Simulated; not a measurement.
Values are calculated unless marked as measured or tabulated.
Polarisability of the einsteinium ion Es2+, [Rn] 5f11, at imaginary frequency. Level of theory: scalar-relativistic Kohn-Sham, LDA (Slater exchange, Perdew-Wang correlation), spin-unpolarised, spherical densities, finite nucleus; Fermi nuclear charge, rms radius 5.85 fm (estimated from 0.836 A^(1/3) + 0.57 fm) (a radial shooting solver on a logarithmic mesh with Libxc functionals). Response by self-consistent Sternheimer equations with the Hartree and adiabatic LDA kernel, the relativistic mass of each level held fixed and spin-orbit coupling left out.

| w (hartree) | alpha1(iw) (bohr^3) |
|---|---|
| 0.00266 | 10.55 |
| 0.0143 | 10.54 |
| 0.0360 | 10.49 |
| 0.0697 | 10.32 |
| 0.118 | 9.937 |
| 0.186 | 9.301 |
| 0.280 | 8.460 |
| 0.413 | 7.512 |
| 0.605 | 6.469 |
| 0.892 | 5.258 |
| 1.35 | 3.878 |
| 2.12 | 2.489 |
| 3.59 | 1.320 |
| 6.94 | 0.5168 |
| 17.5 | 0.1166 |

Static values: alpha1 = 10.55 bohr^3 (1.564 angstrom^3; uncoupled 26.39). C6 = 75.54, triple-dipole C9 = 502.9 atomic units. One-pole (London) frequency 4 C6 / (3 alpha1^2) = 0.904 hartree, against 0.709 for minus the highest occupied eigenvalue.

Cost: the run behind this took 0.82 s (wall time) on one thread (processor not recorded).
